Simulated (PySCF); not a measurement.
Structure revision by computed shifts

A compound C5H12Si gives the data below (simulated from a calculation) and was assigned the structure `CC(C)[C@H]1C[SiH2]1`.

13C{1H} NMR (computed): δ 30.0 (CH3), 28.8 (CH), 23.4 (CH2, 2C), -0.7 (CH3).

1H NMR (600 MHz, computed): δ 4.87 (m, 1H), 2.40 (m, 1H), 1.67 (m, 2H), 1.16 (d, 3H), 0.88 (m, 2H), 0.29 (d, 3H).

All values are calculated (PySCF 2.14.0 with density-fitted response routines): PBE0/pcSseg-1 with gauge-including orbitals, coordinates at the GFN2-xTB level. One averaged value for each set of equivalent atoms, a single conformation, non-relativistic Hamiltonian, no solvent.

Shifts are taken against calculated references (same method and geometry level): TMS for 1H (σ = 31.72 ppm), 13C (σ = 186.93 ppm).

**Question.** Compare with the shifts computed for the proposed structure, pairing carbons in order of shift.

**Answer.** Numbering as in the mapped SMILES `[CH3:1][CH:2]([CH3:3])[C@H:4]1[CH2:5][SiH2:6]1`. Hydrogens are named by the atom that carries them.

```json
{"atom": "C2", "computed for proposal": "37.0", "given list": "30.0", "difference": "+7.0"}
{"atom": "C3", "computed for proposal": "28.1", "given list": "28.8", "difference": "-0.7"}
{"atom": "C1", "computed for proposal": "25.4", "given list": "23.4", "difference": "+2.0"}
{"atom": "C4", "computed for proposal": "21.8", "given list": "23.4", "difference": "-1.6"}
{"atom": "C5", "computed for proposal": "1.4", "given list": "-0.7", "difference": "+2.1"}
```

The rms difference is 3.5 ppm and the largest +7.0 ppm at C2 (sp3 CH). The proposal also would give 5 carbon signals, not 4. The carbon types in order of shift don't match either: CH, CH3, CH3, CH, CH2 for the proposal against CH3, CH, CH2, CH2, CH3 in the data. The proposal doesn't fit.

**Question.** Which isomer fits?

**Answer.** SMILES C[C@H]1C[Si@@H](C)C1.

Carbon types of the structure: 1 × CH, 2 × CH2, 2 × CH3, leaving 1 H on heteroatoms. δC 30.0: methyl carbon; a saturated carbon with 1 carbon neighbour and no heteroatom attached. δC -0.7: methyl carbon bonded to Si; an electropositive neighbour leaves it electron-rich and shielded. δH 1.16: hydrogen on a methyl carbon; far from electronegative atoms and π systems. δH 0.29: hydrogen on a methyl carbon bonded to Si; an electropositive neighbour shields it, as in TMS itself.

Other isomers checked: C[C@H]1C[C@H]([SiH3])C1 (rms 5.4 ppm); C[C@H]1C[C@@H]([SiH3])C1 (rms 6.6 ppm).

The data come from this structure; uniqueness wasn't tested.

Shifts are as computed. Against solution values, carbons near 30 ppm lie about +3 ppm off and those near 130 ppm about +5 ppm. Of 1309 compounds with measured shifts, 239 miss one by over three times the rms of a fit or turn the order of signals round; such compounds aren't used in these exercises. Multiplicities follow the n + 1 count of equivalent neighbours, as no J values were calculated; m marks all less simple cases, F and P coupling included.

Run times: 4 timed runs behind this (PBE0/pcSseg-1 NMR shielding; inputs of 18 atoms) took 22 to 49 s of wall time each, on one thread of Arm Neoverse N1 (where recorded). Some hosts were shared with other jobs.
